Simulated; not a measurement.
Results of a calculation; reference values are marked as such.
Species: Pu50+. Configuration: [Kr] 4d8 (the NIST ground configuration). Code: a radial shooting solver on a logarithmic mesh with Libxc functionals. Model: scalar-relativistic Kohn-Sham, SOGGA, spin-polarised, spherical densities, finite nucleus; open shells are filled with parallel spins first (spin-orbit coupling, left out, can overturn this in heavy ions); Fermi nuclear charge, rms radius 5.8948 fm.

Local quantities along the radius. ELF = 1/(1 + alpha^2) is the electron localisation function; alpha = (tau - tau_W)/tau_unif compares the Pauli kinetic energy density with that of the uniform gas (summed over spins); r v_xc is r times the local exchange-correlation potential of spin up (hartree bohr); 4 pi r^2 rho is in e/bohr; -r V(r) is the screened charge that the Kohn-Sham potential of spin up presents (atomic units). tau is taken from the large components.

r (bohr)     ELF    alpha    r v_xc  4 pi r^2 rho  -r V(r)
0.0007654  1.000  0.01859   -0.1326         17.41    93.59
0.000863   1.000  0.01950   -0.1405         20.38    93.53
0.000973   1.000  0.02056   -0.1495         23.80    93.47
0.001097   1.000  0.02179   -0.1595         27.71    93.39
0.001227   0.999  0.02312   -0.1698         31.84    93.31
0.001384   0.999  0.02480   -0.1820         36.82    93.22
0.00156    0.999  0.02679   -0.1953         42.42    93.11
0.001759   0.999  0.02916   -0.2098         48.64    92.99
0.001983   0.999  0.03203   -0.2255         55.51    92.86
0.002236   0.999  0.03551   -0.2423         62.99    92.71
0.002521   0.998  0.03979   -0.2602         71.03    92.54
0.002842   0.998  0.04511   -0.2790         79.53    92.35
0.003205   0.997  0.05180   -0.2988         88.36    92.14
0.003613   0.996  0.06034   -0.3193         97.31    91.91
0.004074   0.995  0.07138   -0.3404         106.1    91.65
0.004593   0.993  0.08589   -0.3617         114.5    91.36
0.005138   0.989   0.1038   -0.3816         121.5    91.06
0.005793   0.984   0.1295   -0.4025         128.0    90.71
0.006531   0.974   0.1650   -0.4226         132.8    90.31
0.007364   0.956   0.2144   -0.4415         135.8    89.88
0.008303   0.925   0.2842   -0.4586         136.7    89.41
0.009362   0.872   0.3827   -0.4738         135.6    88.89
0.01056    0.787   0.5200   -0.4869         132.6    88.31
0.0119     0.669   0.7037   -0.4980         128.5    87.68
0.01342    0.536   0.9302   -0.5080         124.2    87.00
0.01513    0.423    1.168   -0.5184         120.9    86.24
0.01706    0.354    1.351   -0.5324         119.9    85.43
0.01923    0.337    1.403   -0.5549         122.5    84.54
0.02169    0.372    1.300   -0.5902         129.3    83.59
0.02426    0.446    1.115   -0.6350         139.4    82.64
0.02735    0.552   0.9017   -0.6908         153.0    81.55
0.03083    0.652   0.7312   -0.7481         167.2    80.38
0.03477    0.719   0.6246   -0.8007         179.0    79.13
0.0392     0.745   0.5844   -0.8441         185.4    77.80
0.0442     0.726   0.6139   -0.8750         184.4    76.39
0.04983    0.655   0.7258   -0.8924         176.2    74.90
0.05618    0.536   0.9311   -0.8985         163.8    73.35
0.06335    0.414    1.190   -0.9020         152.0    71.74
0.07142    0.354    1.351   -0.9192         146.0    70.08
0.08053    0.385    1.265   -0.9689         148.8    68.40
0.0908     0.497    1.007    -1.049         158.6    66.72
0.1024     0.631   0.7647    -1.131         169.0    65.03
0.1145     0.717   0.6286    -1.187         171.7    63.47
0.1291     0.742   0.5900    -1.208         161.3    61.84
0.1456     0.679   0.6879    -1.181         137.3    60.26
0.1641     0.492    1.016    -1.112         107.5    58.75
0.1851     0.279    1.607    -1.033         83.05    57.31
0.2086     0.227    1.846    -1.017         71.82    56.00
0.2352     0.372    1.300    -1.134         72.98    54.89
0.2652     0.626   0.7722    -1.253         77.92    53.89
0.2991     0.773   0.5426    -1.319         76.73    53.01
0.3372     0.806   0.4903    -1.299         65.06    52.27
0.3802     0.769   0.5480    -1.193         46.13    51.68
0.4286     0.652   0.7298    -1.005         26.92    51.21
0.4794     0.452    1.102   -0.7829         13.48    50.86
0.5406     0.200    1.998   -0.6095         5.176    50.63
0.6095     0.052    4.281   -0.5800         1.558    50.59
0.6872     0.008    11.00   -0.4152        0.3579    50.42
0.7748     0.001    34.47   -0.2474       0.06097    50.25
0.8736     0.000    134.6   -0.1292      0.007449    50.13
0.985      0.000    670.6  -0.05923     0.0006283    50.06

On this mesh the ELF has minima near r = 0.019, 0.071, 0.21 bohr, which separate the shells, and maxima near 0.039 (0.75), 0.13 (0.74), 0.34 (0.81).

Run time: the run behind this took 0.17 s of wall time on one thread of Arm Neoverse V2. The host was shared with other jobs.
